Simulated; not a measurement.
Cf XXI, 78 electrons, occupied as [Xe] 4f14 5d10. Method: non-relativistic Kohn-Sham, PBE, spin-polarised, spherical densities, point nucleus; relativity is left out, which matters for an element this heavy; computed with a radial shooting solver on a logarithmic mesh with Libxc functionals.

Radial electron density D(r) = 4 pi r^2 rho(r):

```
   r/bohr * D(r) (the largest magnitude, 185, reaches the edge; | marks zero)
0.0008769 | *
0.0009966 | *
 0.001142 |  *
 0.001308 |  *
 0.001487 |   *
 0.001703 |    *
 0.001952 |      *
 0.002218 |       *
 0.002541 |         *
 0.002888 |           *
 0.003309 |              *
 0.003791 |                *
 0.004309 |                   *
 0.004936 |                       *
 0.005656 |                          *
 0.006428 |                             *
 0.007364 |                                *
 0.008437 |                                  *
 0.009589 |                                    *
  0.01099 |                                     *
  0.01259 |                                     *
  0.01431 |                                    *
  0.01639 |                                   *
  0.01878 |                                  *
  0.02134 |                                   *
  0.02445 |                                    *
  0.02801 |                                        *
  0.03184 |                                            *
  0.03648 |                                                 *
  0.04146 |                                                     *
   0.0475 |                                                      *
  0.05441 |                                                     *
  0.06185 |                                                  *
  0.07085 |                                               *
  0.08118 |                                               *
  0.09226 |                                                 *
   0.1057 |                                                    *
   0.1211 |                                                     *
   0.1376 |                                                  *
   0.1577 |                                           *
   0.1807 |                                     *
   0.2053 |                                   *
   0.2352 |                                      *
   0.2695 |                                        *
   0.3063 |                                      *
   0.3509 |                               *
   0.4021 |                     *
    0.457 |               *
   0.5236 |            *
    0.595 |            *
   0.6817 |           *
    0.781 |         *
   0.8877 |     *
    1.017 |  *
    1.165 |*
    1.324 *
    1.517 *
    1.738 *
    1.976 *
    2.263 *
```

D(r) has 4 maxima, at r = 0.0116, 0.0475, 0.117, 0.276 bohr, and minima at 0.0195, 0.0780, 0.204 bohr, inside which lie 1.90, 11.45, 31.05 electrons.

Cost: the run behind this took 0.23 s of wall time on one thread (processor not recorded).
